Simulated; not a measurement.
The bohrium ion Bh15+, configuration [Rn] 5f6 (the NIST ground configuration). Method: scalar-relativistic Kohn-Sham, Slater X-alpha with alpha = 0.667, spin-polarised, spherical densities, finite nucleus; open shells are filled with parallel spins first (spin-orbit coupling, left out, can overturn this in heavy ions); Fermi nuclear charge, rms radius 5.97 fm (estimated from 0.836 A^(1/3) + 0.57 fm); computed with a radial shooting solver on a logarithmic mesh with Libxc functionals.

Radial electron density D(r) = 4 pi r^2 rho(r):

r (bohr),D(r) (e/bohr),spin D(r)
0.001921,95.67,-0.000221
0.002218,107.4,-0.000242
0.002541,118.6,-0.000261
0.002935,130.3,-0.000279
0.003389,141.2,-0.000293
0.003883,150.2,-0.000304
0.004485,157.8,-0.000311
0.005179,162.8,-0.000316
0.005934,164.6,-0.000324
0.006853,163.3,-0.000343
0.007851,159.3,-0.000380
0.009067,153.0,-0.000457
0.01047,146.2,-0.000593
0.012,141.4,-0.000795
0.01385,140.2,-0.00110
0.01587,144.7,-0.00149
0.01833,156.5,-0.00198
0.02117,174.4,-0.00249
0.02426,193.8,-0.00286
0.02801,211.5,-0.00284
0.03235,220.6,-0.00174
0.03706,217.9,0.00165
0.0428,204.3,0.0110
0.04904,187.5,0.0315
0.05664,175.8,0.0788
0.06541,178.6,0.176
0.07494,194.0,0.348
0.08654,212.8,0.660
0.09995,217.7,1.15
0.1145,201.9,1.78
0.1322,171.4,2.56
0.1515,148.5,3.24
0.175,145.5,3.61
0.2021,159.4,3.33
0.2315,167.1,2.39
0.2674,151.8,1.01
0.3063,118.9,0.0614
0.3538,84.63,0.321
0.4086,66.87,2.37
0.4681,63.21,5.55
0.5406,60.69,8.91
0.6243,52.09,10.7
0.7153,40.67,10.3
0.826,30.10,8.11
0.9464,22.70,5.33
1.093,15.99,2.73
1.262,9.632,1.07
1.446,4.793,0.321
1.67,1.715,0.0536
1.929,0.4349,0.00147
2.21,0.08306,-0.00153
2.552,0.009344,-0.000362
2.924,0.0007475,-0.0000423

D(r) has 4 maxima, at r = 0.00603, 0.0334, 0.0960, 0.230 bohr, and minima at 0.0133, 0.0594, 0.165 bohr, inside which lie 1.79, 10.59, 30.16 electrons.

Time and hardware: the calculation behind this took 0.24 s on one thread (processor not recorded).
